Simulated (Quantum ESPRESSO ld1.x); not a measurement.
Values are calculated unless marked as measured or tabulated.
Pa29+, 62 electrons, occupied as [Kr] 4d10 4f14 5s2 (the NIST ground configuration). Level of theory: scalar-relativistic Kohn-Sham, LDA (Slater exchange, VWN5 correlation), spin-polarised, spherical densities, point nucleus (ld1.x of Quantum ESPRESSO 7.5).

Normalised radial functions P(r) = r R(r), r in bohr:

| r | 4p |
|---|---|
| 0.002291 | 0.0395 |
| 0.00339 | 0.0730 |
| 0.004977 | 0.1311 |
| 0.007366 | 0.2316 |
| 0.01081 | 0.3852 |
| 0.016 | 0.5955 |
| 0.02369 | 0.7965 |
| 0.03477 | 0.8106 |
| 0.05146 | 0.3753 |
| 0.07556 | -0.5239 |
| 0.1118 | -1.1910 |
| 0.1642 | -0.4486 |
| 0.243 | 1.3598 |
| 0.3596 | 1.9438 |
| 0.5279 | 0.9569 |
| 0.7813 | 0.1595 |
| 1.147 | 0.0068 |
| 1.697 | 0.0000 |

4p: eigenvalue -1781.9 eV, 2 radial nodes at r = 0.0614, 0.182 bohr, <r> = 0.347 bohr, 90 % of the charge inside 0.500 bohr.

The run behind this took 0.88 s of wall time on one thread (processor not recorded).
